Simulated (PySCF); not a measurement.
PySCF input for Se(H)(SMe) (CH4SSe), SMILES CS[SeH], PBE0/def2-TZVPD. Geometry optimised at B3LYP-D3(BJ)/def2-SVP. The values are those of a single conformer.

```python
import numpy as np
from pyscf import gto, scf, dft, lo
from pyscf.data import radii
from pyscf.prop.polarizability import rks as pol

mol = gto.M(
    atom='''
    Se   -0.49506946    0.37780233    0.82061820
    H    -1.81348024   -0.19333163    0.44868753
    S     0.75030545   -0.87354220   -0.53607104
    C     0.73302268    0.08957277   -2.08971615
    H    -0.27829747    0.13919031   -2.51708727
    H     1.39303484   -0.45457418   -2.78388980
    H     1.12808143    1.10267488   -1.93329588
    ''',
    basis='def2-TZVPD',
    charge=0,
    spin=0,
    max_memory=1600,
    verbose=4,
)
mf = dft.RKS(mol, xc='pbe0').density_fit(auxbasis='def2-universal-jkfit')
mf.grids.level = 3
mf.conv_tol = 1e-10
mf.max_cycle = 100
mf.kernel()
mf.analyze()

# [left out here: the lines that compute and print the populations, bond orders and multipoles]
```

Output:

```
[...]
MO #79  energy= 0.476769348674488  occ= 0
MO #80  energy= 0.49392270501825   occ= 0
MO #81  energy= 0.527585969076699  occ= 0
MO #82  energy= 0.542121633926008  occ= 0
MO #83  energy= 0.546399714296735  occ= 0
MO #84  energy= 0.561241160248841  occ= 0
MO #85  energy= 0.575175860482197  occ= 0
MO #86  energy= 0.58640585269796   occ= 0
MO #87  energy= 0.596054790081072  occ= 0
MO #88  energy= 0.633693603978808  occ= 0
MO #89  energy= 0.65264122961506   occ= 0
MO #90  energy= 0.692755255007489  occ= 0
MO #91  energy= 0.696371536275874  occ= 0
MO #92  energy= 0.701459369537057  occ= 0
MO #93  energy= 0.716718141161788  occ= 0
MO #94  energy= 0.725938539675605  occ= 0
MO #95  energy= 0.744908370940072  occ= 0
MO #96  energy= 0.792529118924605  occ= 0
MO #97  energy= 0.911318508504579  occ= 0
MO #98  energy= 0.936364038917642  occ= 0
MO #99  energy= 0.990835696752068  occ= 0
MO #100 energy= 1.06016260715441   occ= 0
MO #101 energy= 1.07290835304343   occ= 0
MO #102 energy= 1.13193072105685   occ= 0
MO #103 energy= 1.20415402449103   occ= 0
MO #104 energy= 1.23392083948369   occ= 0
MO #105 energy= 1.25116869565325   occ= 0
MO #106 energy= 1.26529774270357   occ= 0
MO #107 energy= 1.2912431304532    occ= 0
MO #108 energy= 1.29724429391892   occ= 0
MO #109 energy= 1.30930366869474   occ= 0
MO #110 energy= 1.33927994446237   occ= 0
MO #111 energy= 1.38471020951995   occ= 0
MO #112 energy= 1.39723985414134   occ= 0
MO #113 energy= 1.46495873671287   occ= 0
MO #114 energy= 1.48799154431986   occ= 0
MO #115 energy= 1.52368686799355   occ= 0
MO #116 energy= 1.5826685428399    occ= 0
MO #117 energy= 1.59473102624186   occ= 0
MO #118 energy= 1.59845001438522   occ= 0
MO #119 energy= 1.63593767205569   occ= 0
MO #120 energy= 1.65789585949623   occ= 0
MO #121 energy= 1.66428655816433   occ= 0
MO #122 energy= 1.67869612744286   occ= 0
MO #123 energy= 1.68847119358958   occ= 0
MO #124 energy= 1.73092840289101   occ= 0
MO #125 energy= 1.74384082974265   occ= 0
MO #126 energy= 1.75596068618845   occ= 0
MO #127 energy= 1.77105030317499   occ= 0
MO #128 energy= 1.80537340659965   occ= 0
MO #129 energy= 1.84808048641683   occ= 0
MO #130 energy= 1.87901099098346   occ= 0
MO #131 energy= 1.89767084560119   occ= 0
MO #132 energy= 1.94841521389366   occ= 0
MO #133 energy= 1.97139309791261   occ= 0
MO #134 energy= 1.9809375476026    occ= 0
MO #135 energy= 1.99272969328174   occ= 0
MO #136 energy= 2.0464977341706    occ= 0
MO #137 energy= 2.07760400193114   occ= 0
MO #138 energy= 2.1284850689686    occ= 0
MO #139 energy= 2.1611804045021    occ= 0
MO #140 energy= 2.21013974714574   occ= 0
MO #141 energy= 2.23432425220528   occ= 0
MO #142 energy= 2.30380371718094   occ= 0
MO #143 energy= 2.46020613760674   occ= 0
MO #144 energy= 2.46396325460874   occ= 0
MO #145 energy= 2.5668452696584    occ= 0
MO #146 energy= 2.56903140631573   occ= 0
MO #147 energy= 2.64249860465977   occ= 0
MO #148 energy= 2.69485575583922   occ= 0
MO #149 energy= 2.70459024294555   occ= 0
MO #150 energy= 2.81354795730822   occ= 0
MO #151 energy= 2.84015579798499   occ= 0
MO #152 energy= 2.89985067429807   occ= 0
MO #153 energy= 3.06726651116712   occ= 0
MO #154 energy= 3.16654168299438   occ= 0
MO #155 energy= 3.19387887758639   occ= 0
MO #156 energy= 3.3493357080753    occ= 0
MO #157 energy= 3.36636200384931   occ= 0
MO #158 energy= 3.39605817860751   occ= 0
MO #159 energy= 3.59313449520194   occ= 0
MO #160 energy= 3.59699394486862   occ= 0
MO #161 energy= 3.62887418212513   occ= 0
MO #162 energy= 3.63594312352346   occ= 0
MO #163 energy= 3.64382062993694   occ= 0
MO #164 energy= 3.65925343896559   occ= 0
MO #165 energy= 3.73349294837625   occ= 0
MO #166 energy= 3.76238175009481   occ= 0
MO #167 energy= 4.01772763876659   occ= 0
MO #168 energy= 4.29953154560369   occ= 0
MO #169 energy= 4.33199486476011   occ= 0
MO #170 energy= 4.54681921255797   occ= 0
MO #171 energy= 6.87961409399554   occ= 0
MO #172 energy= 9.03098984276601   occ= 0
MO #173 energy= 9.25977052236952   occ= 0
MO #174 energy= 9.42284660264752   occ= 0
MO #175 energy= 19.4214675930098   occ= 0
MO #176 energy= 22.3569954185243   occ= 0
 ** Mulliken pop on meta-lowdin orthogonal AOs  **
 ** Mulliken pop  **
pop of  0 Se 1s           1.99997
pop of  0 Se 2s           1.99963
pop of  0 Se 3s           1.99875
pop of  0 Se 4s           1.79991
pop of  0 Se 5s           0.00340
pop of  0 Se 6s           0.00156
pop of  0 Se 7s           0.00057
pop of  0 Se 2px          1.99998
pop of  0 Se 2py          1.99998
pop of  0 Se 2pz          1.99998
pop of  0 Se 3px          1.99978
pop of  0 Se 3py          1.99982
pop of  0 Se 3pz          1.99982
pop of  0 Se 4px          1.01833
pop of  0 Se 4py          1.57137
pop of  0 Se 4pz          1.58680
pop of  0 Se 5px          0.01060
pop of  0 Se 5py          0.00296
pop of  0 Se 5pz          0.00246
pop of  0 Se 6px          0.00060
pop of  0 Se 6py          0.00034
pop of  0 Se 6pz          0.00032
pop of  0 Se 7px          0.00031
pop of  0 Se 7py          0.00029
pop of  0 Se 7pz          0.00022
pop of  0 Se 3dxy         1.99987
pop of  0 Se 3dyz         1.99991
pop of  0 Se 3dz^2        1.99990
pop of  0 Se 3dxz         1.99988
pop of  0 Se 3dx2-y2      1.99988
pop of  0 Se 4dxy         0.00486
pop of  0 Se 4dyz         0.00656
pop of  0 Se 4dz^2        0.00449
pop of  0 Se 4dxz         0.00425
pop of  0 Se 4dx2-y2      0.00759
pop of  0 Se 5dxy         0.00028
pop of  0 Se 5dyz         0.00022
pop of  0 Se 5dz^2        0.00038
pop of  0 Se 5dxz         0.00012
pop of  0 Se 5dx2-y2      0.00033
pop of  0 Se 6dxy         0.00012
pop of  0 Se 6dyz         0.00010
pop of  0 Se 6dz^2        0.00024
pop of  0 Se 6dxz         0.00008
pop of  0 Se 6dx2-y2      0.00015
pop of  0 Se 7dxy         0.00005
pop of  0 Se 7dyz         0.00008
pop of  0 Se 7dz^2        0.00010
pop of  0 Se 7dxz         0.00009
pop of  0 Se 7dx2-y2      0.00006
pop of  0 Se 4f-3         0.00054
pop of  0 Se 4f-2         0.00048
pop of  0 Se 4f-1         0.00048
pop of  0 Se 4f+0         0.00040
pop of  0 Se 4f+1         0.00035
pop of  0 Se 4f+2         0.00048
pop of  0 Se 4f+3         0.00021
pop of  1 H 1s            0.92449
pop of  1 H 2s            0.00683
pop of  1 H 3s            0.00086
pop of  1 H 2px           0.00283
pop of  1 H 2py           0.00154
pop of  1 H 2pz           0.00132
pop of  1 H 3px           0.00102
pop of  1 H 3py           0.00049
pop of  1 H 3pz           0.00057
pop of  2 S 1s            1.99999
pop of  2 S 2s            1.99974
pop of  2 S 3s            1.77419
pop of  2 S 4s            0.00405
pop of  2 S 5s            0.00069
pop of  2 S 6s            0.00023
pop of  2 S 2px           1.99991
pop of  2 S 2py           1.99990
pop of  2 S 2pz           1.99987
pop of  2 S 3px           1.66855
pop of  2 S 3py           1.45844
pop of  2 S 3pz           1.06640
pop of  2 S 4px           0.00390
pop of  2 S 4py           0.00210
pop of  2 S 4pz           0.00601
pop of  2 S 5px           0.00041
pop of  2 S 5py           0.00027
pop of  2 S 5pz           0.00046
pop of  2 S 6px           0.00039
pop of  2 S 6py           0.00029
pop of  2 S 6pz           0.00023
pop of  2 S 7px           0.00011
pop of  2 S 7py           0.00007
pop of  2 S 7pz           0.00010
pop of  2 S 3dxy          0.00727
pop of  2 S 3dyz          0.01017
pop of  2 S 3dz^2         0.00730
pop of  2 S 3dxz          0.00532
pop of  2 S 3dx2-y2       0.00425
pop of  2 S 4dxy          0.00029
pop of  2 S 4dyz          0.00047
pop of  2 S 4dz^2         0.00038
pop of  2 S 4dxz          0.00057
pop of  2 S 4dx2-y2       0.00018
pop of  2 S 5dxy          0.00005
pop of  2 S 5dyz          0.00045
pop of  2 S 5dz^2         0.00037
pop of  2 S 5dxz          0.00022
pop of  2 S 5dx2-y2       0.00036
pop of  2 S 4f-3          0.00022
pop of  2 S 4f-2          0.00042
pop of  2 S 4f-1          0.00037
pop of  2 S 4f+0          0.00030
pop of  2 S 4f+1          0.00037
pop of  2 S 4f+2          0.00027
pop of  2 S 4f+3          0.00025
pop of  3 C 1s            1.99991
pop of  3 C 2s            1.08712
pop of  3 C 3s            0.00255
pop of  3 C 4s            0.00229
pop of  3 C 5s            0.00023
pop of  3 C 6s            0.00030
pop of  3 C 2px           1.15723
pop of  3 C 2py           1.11322
pop of  3 C 2pz           1.02420
pop of  3 C 3px           0.00146
pop of  3 C 3py           0.00136
pop of  3 C 3pz           0.00155
pop of  3 C 4px           0.00037
pop of  3 C 4py           0.00070
pop of  3 C 4pz           0.00032
pop of  3 C 3dxy          0.00122
pop of  3 C 3dyz          0.00188
pop of  3 C 3dz^2         0.00146
pop of  3 C 3dxz          0.00157
pop of  3 C 3dx2-y2       0.00115
pop of  3 C 4dxy          0.00012
pop of  3 C 4dyz          0.00018
pop of  3 C 4dz^2         0.00035
pop of  3 C 4dxz          0.00057
pop of  3 C 4dx2-y2       0.00027
pop of  3 C 5dxy          0.00019
pop of  3 C 5dyz          0.00035
pop of  3 C 5dz^2         0.00011
pop of  3 C 5dxz          0.00039
pop of  3 C 5dx2-y2       0.00013
pop of  3 C 4f-3          0.00008
pop of  3 C 4f-2          0.00025
pop of  3 C 4f-1          0.00081
pop of  3 C 4f+0          0.00019
pop of  3 C 4f+1          0.00007
pop of  3 C 4f+2          0.00058
pop of  3 C 4f+3          0.00061
pop of  4 H 1s            0.86087
pop of  4 H 2s            0.00399
pop of  4 H 3s            0.00242
pop of  4 H 2px           0.00081
pop of  4 H 2py           0.00015
pop of  4 H 2pz           0.00050
pop of  4 H 3px           0.00031
pop of  4 H 3py           0.00051
pop of  4 H 3pz           0.00065
pop of  5 H 1s            0.85204
pop of  5 H 2s            0.00400
pop of  5 H 3s            0.00225
pop of  5 H 2px           0.00037
pop of  5 H 2py           0.00021
pop of  5 H 2pz           0.00057
pop of  5 H 3px           0.00041
pop of  5 H 3py           0.00060
pop of  5 H 3pz           0.00031
pop of  6 H 1s            0.85807
pop of  6 H 2s            0.00398
pop of  6 H 3s            0.00245
pop of  6 H 2px           0.00026
pop of  6 H 2py           0.00087
pop of  6 H 2pz           0.00031
pop of  6 H 3px           0.00052
pop of  6 H 3py           0.00021
pop of  6 H 3pz           0.00068
 [note: PySCF takes these on meta-Lowdin orbitals]
 ** Mulliken atomic charges  **
charge of    0Se =     -0.03029
charge of    1H =      0.06004
charge of    2S =     -0.02613
charge of    3C =     -0.40534
charge of    4H =      0.12980
charge of    5H =      0.13925
charge of    6H =      0.13267
Dipole moment(X, Y, Z, Debye): -0.51782,  0.60446, -1.43822
Mulliken charges [-0.1704  0.1808 -0.2063 -0.4231  0.2214  0.1701  0.2275] spin [0. 0. 0. 0. 0. 0. 0.]
lowdin charges [ 0.3607 -0.2035  0.2714 -0.521   0.0316  0.0306  0.0303] spin [0. 0. 0. 0. 0. 0. 0.]
meta_lowdin charges [-0.0303  0.06   -0.0261 -0.4053  0.1298  0.1392  0.1327] spin [0. 0. 0. 0. 0. 0. 0.]
IAO charges [-0.0225  0.0527 -0.0095 -0.513   0.1606  0.1682  0.1635] spin [0. 0. 0. 0. 0. 0. 0.]
bond order Se1-H2: Mayer 0.911, Wiberg (Lowdin) 1.398
bond order Se1-S3: Mayer 1.076, Wiberg (Lowdin) 2.048
bond order H2-S3: Mayer 0.024, Wiberg (Lowdin) 0.216
bond order Se1-C4: Mayer 0.033, Wiberg (Lowdin) 0.334
bond order S3-C4: Mayer 0.822, Wiberg (Lowdin) 1.828
bond order S3-H5: Mayer 0.047, Wiberg (Lowdin) 0.168
bond order C4-H5: Mayer 0.948, Wiberg (Lowdin) 0.941
bond order S3-H6: Mayer 0.036, Wiberg (Lowdin) 0.177
bond order C4-H6: Mayer 0.940, Wiberg (Lowdin) 0.942
bond order H5-H6: Mayer 0.041, Wiberg (Lowdin) 0.119
bond order S3-H7: Mayer 0.049, Wiberg (Lowdin) 0.169
bond order C4-H7: Mayer 0.952, Wiberg (Lowdin) 0.939
bond order H5-H7: Mayer 0.031, Wiberg (Lowdin) 0.118
bond order H6-H7: Mayer 0.040, Wiberg (Lowdin) 0.118
dipole / D [-0.5178  0.6045 -1.4382] traceless quadrupole (Buckingham) / D A [[ 1.1275  0.8721 -2.9748]
 [ 0.8721 -4.0754  0.721 ]
 [-2.9748  0.721   2.9479]]
ESP charges [-0.1043  0.1213 -0.0994 -0.4236  0.138   0.2031  0.1649]
Isotropic polarizability 66.3279591351
Polarizability anisotropy 14.5467957707
 [note: PySCF takes this from the diagonal elements only, so it depends on the axes; the rotation-invariant anisotropy also includes the off-diagonal elements (xy -6.16, xz -12.27, yz 3.57 bohr^3) and is much larger here]
```

The run converged.
